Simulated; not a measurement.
The same redistribution along the group O, S, Te.

Computed with an electronic-structure code on PBE0-D4/def2-TZVP structures; ΔE is electronic, products minus reactants. CCSD(T)/CBS adds triple-zeta CCSD(T) − MP2 to the extrapolated MP2 energy (def2 sets, frozen cores). Functionals use def2-TZVPP. def2 core potentials past Kr. For Ge, Te outer-core shells are correlated without core-valence functions, which leaves a few kJ/mol of doubt a bond. Scalar relativity is left out up to krypton. Each species was taken in one conformer, which may not be the lowest.

| reaction | MP2/CBS(def2) (kJ/mol) | HF/CBS(def2) (kJ/mol) | ωB97M-V (kJ/mol) | r2SCAN-D4 (kJ/mol) |
| --- | --- | --- | --- | --- |
| `O[CH2][GeH3]` + `CCBCC` → `CC[BH][GeH3]` + `CCCO` | 9 | 11 | 10 | 7 |
| `S[CH2][GeH3]` + `CCBCC` → `CC[BH][GeH3]` + `CCCS` | 28 | 32 | 28 | 25 |
| `[GeH3][CH2][TeH]` + `CCBCC` → `CC[BH][GeH3]` + `CCC[TeH]` | 36 | 39 | 36 | 32 |

Question: Give the CCSD(T)/CBS values in the same order. (Estimate.)

Answer: Computed: 5, 24, 32 kJ/mol.

Largest T1 diagnostic: 0.011, for `CC[BH][GeH3]`.

Wall times of runs on species here: PBE0-D4/def2-TZVP vibrational analysis (4 runs), 52 s to 6.5 min each. They ran on 2 to 4 threads of various AMD EPYC and Arm Neoverse processors (where recorded). Some shared hosts; development build.
